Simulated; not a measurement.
Program: an electronic-structure code.

Input file:

```yaml
crystal:
  lattice:
    - [7.573114, 0.0, 0.0]
    - [2.524371, 4.372339, 0.0]
    - [0.0, 0.0, 16.676426]
  atoms:
    - { symbol: H, position: [0.1111111, 0.1666667, 0.0599649] }
    - { symbol: H, position: [0.4444444, 0.1666667, 0.0599649] }
    - { symbol: H, position: [0.7777778, 0.1666667, 0.0599649] }
    - { symbol: H, position: [0.1111111, 0.6666667, 0.0599649] }
    - { symbol: H, position: [0.4444444, 0.6666667, 0.0599649] }
    - { symbol: H, position: [0.7777778, 0.6666667, 0.0599649] }
    - { symbol: C, position: [0.1111111, 0.1666667, 0.1259263] }
    - { symbol: C, position: [0.4444444, 0.1666667, 0.1259263] }
    - { symbol: C, position: [0.7777778, 0.1666667, 0.1259263] }
    - { symbol: C, position: [0.1111111, 0.6666667, 0.1259263] }
    - { symbol: C, position: [0.4444444, 0.6666667, 0.1259263] }
    - { symbol: C, position: [0.7777778, 0.6666667, 0.1259263] }
    - { symbol: C, position: [-0.1111111, 0.3333333, 0.1568253] }
    - { symbol: C, position: [0.2222222, 0.3333333, 0.1568253] }
    - { symbol: C, position: [0.5555556, 0.3333333, 0.1568253] }
    - { symbol: C, position: [-0.1111111, 0.8333333, 0.1568253] }
    - { symbol: C, position: [0.2222222, 0.8333333, 0.1568253] }
    - { symbol: C, position: [0.5555556, 0.8333333, 0.1568253] }
    - { symbol: C, position: [-0.11501034, 0.33464226, 0.25526146] }
    - { symbol: C, position: [0.21343601, 0.33694881, 0.25160165] }
    - { symbol: C, position: [0.54933293, 0.34293452, 0.26651455] }
    - { symbol: C, position: [-0.12123489, 0.8378395, 0.25383979] }
    - { symbol: C, position: [0.2200194, 0.82643331, 0.25842835] }
    - { symbol: C, position: [0.55335151, 0.83163659, 0.25698152] }
    - { symbol: C, position: [0.00214477, -0.01850833, 0.286259] }
    - { symbol: C, position: [0.3214834, 0.00588627, 0.27646618] }
    - { symbol: C, position: [0.65710675, 0.01378534, 0.27291667] }
    - { symbol: C, position: [-0.0121208, 0.5099724, 0.28300974] }
    - { symbol: C, position: [0.33041941, 0.49475602, 0.28103375] }
    - { symbol: C, position: [0.6686433, 0.49925746, 0.27204776] }
    - { symbol: Cl, position: [1.00244403, 0.0070221, 0.38873189] }
    - { symbol: H, position: [0.98123683, 0.52678629, 0.35269429] }
basis:
  ecutwfc: 420.0
kpoints:
  mp_grid: { grid: [2, 3, 1] }
hamiltonian:
  xc: pbe
  dispersion: d3bj
  pseudopotentials: { kind: paw, paw: { folder: soft_1 } }
scf:
  occupations: { method: fermi_dirac, width: 0.05 }
  lower_state_search: "off"
  max_iter: 50
md:
  timestep: 0.5
  n_steps: 25
  ensemble: berendsen
  temperature: 750.0
  initial_velocities: maxwell_boltzmann
  seed: 199683
  constraints:
    - { sites: [0, 1, 2, 3, 4, 5, 6, 7, 8, 9, 10, 11, 12, 13, 14, 15, 16, 17] }
```

Launched with:

```bash
$ dft run input.yaml --threads 2 --pin off --max-ram 5120MiB --backend cpu --events-out ev --progress --plain --runs-dir out
```

Q: What happens when this is run?

A: The input was rejected before any iteration.

```
Error: YAML parse error: error: line 54 column 13: unknown variant `berendsen`, expected one of nve, nve_milne, nvt_langevin, nvt_nose_hoover, npt_langevin
  --> <input>:54:13
   |
52 |   timestep: 0.5
53 |   n_steps: 25
54 |   ensemble: berendsen
   |             ^ unknown variant `berendsen`, expected one of nve, nve_milne, nvt_langevin, nvt_nose_hoover, npt_langevin
55 |   temperature: 750.0
56 |   initial_velocities: maxwell_boltzmann
```

Cost: the PBE-D3(BJ) dynamics run behind this (32 atoms in its input) lasted 0.02 s of wall time on 2 threads of AMD EPYC 9R45 (Zen 5). The host was shared, and the program was a development build.
